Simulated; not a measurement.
**Nudged elastic band run: BBrClH3**

input.yaml

```yaml
crystal:
  periodic: [false, false, false]
  atoms:
    - { symbol: B, position_ang: [0.009817, 0.251612, -0.099819] }
    - { symbol: H, position_ang: [0.204394, 0.766399, 0.979477] }
    - { symbol: H, position_ang: [0.902322, -0.047083, -0.863462] }
    - { symbol: Cl, position_ang: [-1.646274, 0.224483, -0.711321] }
    - { symbol: Br, position_ang: [0.289745, -2.277908, 1.106169] }
    - { symbol: H, position_ang: [-0.757105, -1.977502, 2.043155] }
basis:
  gaussian: { orbitals: def2-SVP }
hamiltonian:
  xc: pbe
  dispersion: d4
neb:
  order_check: false
  images: 7
  f_tol: 0.05
  max_iterations: 60
  spring: { min: 2.0, max: 10.0 }
  final_atoms:
    - { symbol: B, position_ang: [0.00156782, -0.69261633, -0.61332017] }
    - { symbol: H, position_ang: [-0.49182541, 0.39193697, 2.36509586] }
    - { symbol: H, position_ang: [1.02887209, -0.05696335, -0.57043696] }
    - { symbol: Cl, position_ang: [-1.50510662, 0.11040266, -0.98434714] }
    - { symbol: Br, position_ang: [0.06298995, -2.57052909, -0.28223747] }
    - { symbol: H, position_ang: [-0.09359883, -0.24222986, 2.53944488] }
  initial_path:
    images:
      - { positions_ang: [[0.009817, 0.251612, -0.099819], [0.204394, 0.766399, 0.979477], [0.902322, -0.047083, -0.863462], [-1.646274, 0.224483, -0.711321], [0.289745, -2.277908, 1.106169], [-0.757105, -1.977502, 2.043155]] }
      - { positions_ang: [[-0.00269772, 0.18889736, -0.07816844], [0.16090812, 0.58022725, 1.11586202], [0.91698441, -0.02661658, -0.81144054], [-1.65736747, 0.14892401, -0.75033261], [0.16374379, -2.25835916, 1.02050409], [-0.57867212, -1.69307188, 1.95777448]] }
      - { positions_ang: [[-0.01521245, 0.12618271, -0.05651787], [0.11742224, 0.3940555, 1.25224704], [0.93164682, -0.00615016, -0.75941909], [-1.66846095, 0.07336502, -0.78934423], [0.03774258, -2.23881032, 0.93483918], [-0.40023924, -1.40864175, 1.87239397]] }
      - { positions_ang: [[-0.02772717, 0.06346807, -0.03486731], [0.07393635, 0.20788375, 1.38863206], [0.94630923, 0.01431626, -0.70739763], [-1.67955442, -0.00219397, -0.82835584], [-0.08825864, -2.21926148, 0.84917427], [-0.22180636, -1.12421163, 1.78701345]] }
      - { positions_ang: [[-0.04024189, 0.00075342, -0.01321675], [0.03045047, 0.021712, 1.52501708], [0.96097164, 0.03478268, -0.65537618], [-1.69064789, -0.07775296, -0.86736745], [-0.21425985, -2.19971264, 0.76350936], [-0.04337348, -0.8397815, 1.70163293]] }
      - { positions_ang: [[-0.02978947, -0.17258902, -0.1632426], [-0.1001185, 0.11426825, 1.73503678], [0.97794675, 0.01184617, -0.63414137], [-1.64426257, -0.03071406, -0.89661238], [-0.1449474, -2.29241675, 0.50207266], [-0.05592982, -0.69039359, 1.91108592]] }
      - { positions_ang: [[-0.01933704, -0.34593146, -0.31326846], [-0.23068747, 0.20682449, 1.94505647], [0.99492187, -0.01109034, -0.61290657], [-1.59787725, 0.01632485, -0.9258573], [-0.07563495, -2.38512086, 0.24063595], [-0.06848615, -0.54100568, 2.1205389]] }
      - { positions_ang: [[-0.00888461, -0.5192739, -0.46329431], [-0.36125644, 0.29938073, 2.15507616], [1.01189698, -0.03402684, -0.59167176], [-1.55149194, 0.06336376, -0.95510222], [-0.0063225, -2.47782498, -0.02080076], [-0.08104249, -0.39161777, 2.32999189]] }
      - { positions_ang: [[0.00156782, -0.69261633, -0.61332017], [-0.49182541, 0.39193697, 2.36509586], [1.02887209, -0.05696335, -0.57043696], [-1.50510662, 0.11040266, -0.98434714], [0.06298995, -2.57052909, -0.28223747], [-0.09359883, -0.24222986, 2.53944488]] }
```

Run as:

```bash
$ dft run input.yaml --threads 1 --pin off --max-ram 2048MiB --backend cpu --events-out ev --progress --plain --runs-dir out
```

Output, in part (warnings, iteration lines, the closing report on the highest movable image, with atoms numbered from 0):

```
NEB end point (image 0): max|allowed force component| = 2.676e-2 eV/Å (the criterion of neb.relax_end_points is 1.000e-2)
NEB end point (image 8): max|allowed force component| = 1.744e-2 eV/Å (the criterion of neb.relax_end_points is 1.000e-2)
NEB iter   1: max|band force component| = 3.742e0 eV/Å  barrier→ = 1.7781 eV  barrier← = 2.4034 eV  Δτ_max = 0.2000 Å  (215 SCF iters)
NEB iter   2: max|band force component| = 2.192e0 eV/Å  barrier→ = 0.6461 eV  barrier← = 1.2714 eV  Δτ_max = 0.2000 Å  (215 SCF iters)
NEB iter   3: max|band force component| = 1.317e0 eV/Å  barrier→ = 0.3074 eV  barrier← = 0.9327 eV  Δτ_max = 0.2000 Å  (206 SCF iters)
NEB iter   4: max|band force component| = 1.038e0 eV/Å  barrier→ = 0.3076 eV  barrier← = 0.9329 eV  Δτ_max = 0.2000 Å  (191 SCF iters)
NEB iter   5: max|band force component| = 1.518e0 eV/Å  barrier→ = 0.2866 eV  barrier← = 0.9119 eV  Δτ_max = 0.0681 Å  (208 SCF iters)
NEB iter   6: max|band force component| = 8.946e-1 eV/Å  barrier→ = 0.2694 eV  barrier← = 0.8947 eV  Δτ_max = 0.0855 Å  (181 SCF iters)
NEB iter   7: max|band force component| = 4.308e-1 eV/Å  barrier→ = 0.2598 eV  barrier← = 0.8851 eV  CI = image 4  Δτ_max = 0.1000 Å  (182 SCF iters)
NEB iter   8: max|band force component| = 3.070e-1 eV/Å  barrier→ = 0.2717 eV  barrier← = 0.8969 eV  CI = image 4  Δτ_max = 0.1006 Å  (185 SCF iters)
NEB iter   9: max|band force component| = 1.771e-1 eV/Å  barrier→ = 0.2719 eV  barrier← = 0.8972 eV  CI = image 4  Δτ_max = 0.0484 Å  (188 SCF iters)
NEB iter  10: max|band force component| = 1.191e-1 eV/Å  barrier→ = 0.2719 eV  barrier← = 0.8971 eV  CI = image 4  Δτ_max = 0.0163 Å  (181 SCF iters)
NEB iter  11: max|band force component| = 4.828e-2 eV/Å  barrier→ = 0.2718 eV  barrier← = 0.8971 eV  CI = image 4  Δτ_max = 0.0000 Å  (349 SCF iters)
Total energy: -83264.40920664 eV, -3059.9105997004 hartree
Atom 0 at    -0.113440    -0.169623     0.087800 Å, force     0.022554     0.004697     0.001375 eV/Å
Atom 1 at    -0.082538     0.285104     1.287680 Å, force    -0.010642    -0.001253    -0.009716 eV/Å
Atom 2 at     0.954701    -0.063241    -0.461924 Å, force     0.004053    -0.000707    -0.002543 eV/Å
Atom 3 at    -1.647737     0.154911    -0.722290 Å, force    -0.013696     0.004078     0.002779 eV/Å
Atom 4 at    -0.015202    -2.397655     0.837574 Å, force     0.000317    -0.007205    -0.000103 eV/Å
Atom 5 at    -0.092886    -0.869496     1.425361 Å, force    -0.002586     0.000388     0.008206 eV/Å
Dipole moment:     0.091899     0.059879     0.236879 e Å
```

It converged. Another band between the same ends (7 images) ends at a top of the same energy, where a vibrational analysis finds 1 clearly imaginary mode. The orbitals stay closed-shell, which can raise the energy where a bond breaks towards radicals; this wasn't checked here.

Final band (atoms are numbered from 1 in the order of the input):

```tsv
image	path coordinate (Å)	energy (eV)	B1–H2 (Å)	Br5–H6 (Å)	B1–Br5 (Å)
0	0.00	0.000	1.21	1.44	2.82
1	0.99	0.033	1.21	1.43	2.97
2	1.64	0.084	1.22	1.45	2.95
3	2.02	0.194	1.24	1.51	2.61
4	2.31	0.272	1.28	1.64	2.35
5	2.52	0.205	1.34	1.79	2.21
6	2.77	0.005	1.46	2.02	2.08
7	3.71	-0.506	2.37	2.78	1.92
8	4.72	-0.625	3.21	3.66	1.91
```

Time of the run: 2.5 min on 1 thread of Intel(R) Xeon(R) Platinum 8259CL CPU @ 2.50GHz (Skylake/Cascade Lake) (shared host), peak memory 0.16 GiB.
